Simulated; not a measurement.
A set of 12 reactions (ligand exchange), with CCSD(T)/CBS values in kJ/mol:

```csv
reaction,ΔE
`C[N](C)[AlH][SH]` + H₂S → `[SH][AlH][SH]` + `CNC`,-25.8
`[NH2][Al]([SiH3])[SiH2]O` + `S[SiH2]Cl` → `[SiH3]S[SiH2]Cl` + `[NH2][AlH][SiH2]O`,-53.4
`OB(S)[SiH2][SiH3]` + `[CH3][AlH][OH]` → `[CH3][AlH][O][SiH2][SiH3]` + `OBS`,-113.0
`F[SiH2][AlH][GeH3]` + `OC(O)F` → `OC(F)[O][GeH3]` + `F[SiH2][AlH2]`,2.0
`[NH2][Sn][OH]` + H₂S → `[OH][Sn][SH]` + NH₃,-59.6
`P[Se][SiH2][SeH]` + `O[SiH3]` → `[SiH3]OP` + `[SeH][SiH2][SeH]`,32.7
`[SiH3]BCS[SiH3]` + `OCS` → `[SiH3]BOCS` + `CS[SiH3]`,-145.7
`N[SiH]([SiH3])[SnH3]` + CH₃NH₂ → `C[NH][SnH3]` + `N[SiH2][SiH3]`,40.2
`O[CH2][In]([F])[F]` + `O[SiH3]` → `[F][In]([F])[O][SiH3]` + CH₃OH,-45.9
`C[N](C)[Mg][F]` + HCl → `[F][Mg][Cl]` + `CNC`,-152.8
`C[SiH2]B(O)Cl` + HCl → `OB(Cl)Cl` + `C[SiH3]`,-96.2
`F[C@H]1C[C@@H]1[GeH3]` + `CC=N` → `C/C=[N]\[GeH3]` + `FC1CC1`,-1.1
```

Gas-phase electronic energies from the program, PBE0-D4/def2-TZVP geometries. CCSD(T)/CBS adds triple-zeta CCSD(T) − MP2 to the extrapolated MP2 energy (def2 sets, frozen cores). This one scheme is used for every species. DFT in def2-TZVPP. B3LYP here is the variant with VWN-RPA as its local correlation; programs differ in this. def2 core potentials past Kr. For Ge, In, Mg, Se, Sn outer-core shells are correlated without core-valence functions, which leaves a few kJ/mol of doubt a bond. Scalar relativity is left out up to krypton. One conformer a species, not always the lowest.

(1) Give the mean, mean absolute and largest difference (level minus CCSD(T)/CBS, kJ/mol) for: PBE0-D4, ωB97X-V, B2PLYP, PBE, r2SCAN, B3LYP, HF/def2-TZVPP, MP2/def2-TZVPP, CCSD/def2-TZVPP, CCSD(T)/def2-TZVPP, HF/def2-QZVPP, SCS-MP2/def2-QZVPP, HF/CBS(def2), MP2/CBS(def2). (Best estimate.)

The largest T1 diagnostic in the set is 0.017, for `[NH2][Sn][OH]` (customary mark 0.02).

CCSD(T)/CBS is a level of theory with its own doubt, and the functionals carry their triple-zeta basis error, so these figures describe this set and don't rank the functionals.

## Answers

(1) The calculation gave: 
```tsv
level	mean	mean absolute	largest
PBE0-D4	4.3	7.9	16.6
ωB97X-V	-2.4	3.3	-8.4
B2PLYP	-3.2	4.5	-9.8
PBE	7.0	10.3	28.7
r2SCAN	0.3	5.5	17.4
B3LYP	-2.1	6.0	13.8
HF/def2-TZVPP	-16.3	16.4	-31.7
MP2/def2-TZVPP	-2.0	4.3	-9.3
CCSD/def2-TZVPP	-1.6	3.4	-7.2
CCSD(T)/def2-TZVPP	-0.1	2.6	4.9
HF/def2-QZVPP	-17.2	17.4	-33.8
SCS-MP2/def2-QZVPP	-5.1	5.8	-13.1
HF/CBS(def2)	-17.3	17.5	-34.2
MP2/CBS(def2)	-2.0	3.6	-12.9
```

Wall-clock times of runs on species here (2 to 14 atoms): PBE0-D4/def2-TZVPP single point (44 runs), 0.2 to 19 s each on 2 to 4 threads, plus one NVIDIA H100 GPU for one of the runs; CCSD(T)/def2-QZVPP single point (8 runs), 0.95 to 87 s each on 2 to 4 threads, plus one NVIDIA H100 GPU for 3 of the runs; PBE0-D4/def2-TZVP relaxation (44 runs), 0.6 s to 3.4 min each on 2 to 4 threads, plus one NVIDIA H100 GPU for 2 of the runs; PBE0-D4/def2-TZVP vibrational analysis (32 runs), 1.5 s to 7.7 min each on 2 to 4 threads, plus one NVIDIA H100 GPU for one of the runs. They ran on various AMD EPYC, Arm Neoverse and Intel Xeon processors (where recorded). Some hosts and some GPUs were shared, so the times are rough. The program was a development build.
